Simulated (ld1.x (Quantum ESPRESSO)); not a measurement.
**Scattering properties, RRKJ potential for mendelevium**

```
Element                 : Md
Generator               : ld1.x (Quantum ESPRESSO) 7.5
Type                    : norm-conserving RRKJ (Kleinman–Bylander form)
Functional              : PBEsol
Relativity              : scalar-relativistic
Frozen core             : [Xe] 4f14 5d10
Valence charge          : 23
Reference configuration : 5f13 6s2 6p6 6d0 7s2 7p0
Partial waves           : 6s (bound): rc 1.25 bohr; 6p (bound): rc 2.20 bohr; 6d (bound, empty): rc 3.35 bohr; 5f (bound): rc 1.05 bohr
Local potential         : all-electron potential smoothed inside 0.80 bohr (lloc = -2)
Core correction         : none
rho0                    : 0.005
```

Occupied shells without a wave of their own: 7s. They enter only through the test configuration that unscreens the potential.

The phase is arctan(r·u′/u) with u = r·R(r), unwrapped; energies in Ry, scanned from -7 to 5 Ry. A pole is an energy at which the radial function vanishes at the test radius. The pseudo phase is shifted by a multiple of π to meet the all-electron one at the reference energy, and phase errors are pseudo minus all-electron; the curves can meet again beyond the range given. Levels narrower than the energy grid can be missing from the lists of poles. Where the grid stepped over a known ghost or core level, its pole and its step of π were put in at the level’s energy.

Question: For each channel, where are the poles, and over which energies does the pseudopotential scatter like the atom?

Answer:

```csv
channel,radius (bohr),reference energy (Ry),"poles, all-electron","poles, pseudo",unbroken range about the reference energy with phases within 0.05 rad,phase error 1 Ry above the reference energy (rad)
s,3.64,-4.56,0.64,0.61,below 2.1,-0.000
p,3.64,-1.86,"-1.83, 1.90","-1.83, 1.84",below 3.3,-0.000
d,3.64,-0.03,"0.45, 3.86","-2.99, 0.45, 4.09",-3.0 to 1.5,+0.008
f,3.64,-0.40,"-0.38, 2.54","-0.38, 2.54",the whole range,+0.000
```

Note: ghost states, extra bound levels that the all-electron valence spectrum of the same l lacks: s at -452.0 eV, p at -160.0 eV, d at -40.7 eV. A true bound ghost makes a file unfit for plane-wave use.

Phases in the f channel:

| E (Ry) | all-electron | pseudo |
| --- | --- | --- |
| -7.00 | 1.470 | 1.470 |
| -6.48 | 1.467 | 1.467 |
| -5.96 | 1.463 | 1.463 |
| -5.44 | 1.458 | 1.458 |
| -4.92 | 1.453 | 1.453 |
| -4.40 | 1.447 | 1.447 |
| -3.88 | 1.440 | 1.440 |
| -3.36 | 1.431 | 1.431 |
| -2.84 | 1.421 | 1.421 |
| -2.32 | 1.408 | 1.408 |
| -1.80 | 1.391 | 1.391 |
| -1.28 | 1.366 | 1.366 |
| -0.76 | 1.325 | 1.325 |
| -0.24 | -1.825 | -1.825 |
| 0.28 | -1.957 | -1.957 |
| 0.80 | -2.313 | -2.313 |
| 1.32 | -3.882 | -3.881 |
| 1.84 | -4.512 | -4.512 |
| 2.36 | -4.676 | -4.676 |
| 2.88 | -4.770 | -4.770 |
| 3.40 | -4.870 | -4.870 |
| 3.92 | -5.091 | -5.090 |
| 4.44 | -6.626 | -6.618 |
| 4.96 | -7.578 | -7.577 |

Timing: the calculation behind this took 17 s of wall time on one thread (processor not recorded).
